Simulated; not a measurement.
The gradient vanishes at this geometry of HfFCl3.

```xyz
5

Hf     0.0713     0.0000     0.0000
F      1.9978     0.0000     0.0000
Cl     0.1247     2.3819     0.0000
Cl    -2.3185     0.0000     0.0000
Cl     0.1247    -2.3819     0.0000
```
Charge 0, spin multiplicity 1.

Task: A frequency calculation with PBE/def2-TZVP with def2 ECPs, restricted follows. What does it show?

Result: First-order saddle, 133i cm⁻¹. Modes (cm⁻¹): 133i, 20, 121, 133, 206, 325, 354, 356, 604. The lowest imaginary mode moves mainly F2. Stepping along it and relaxing lowers the energy by 50.6 kcal/mol: the bonds are kept, in a shape that is tetrahedral (that point against this one: Cl–Hf 2.34 against 2.38/2.39 Å; sorted bond angles differing by up to 71°), and the point group is then C3v (minimum). Spin–orbit coupling is left out, which matters for heavy atoms.
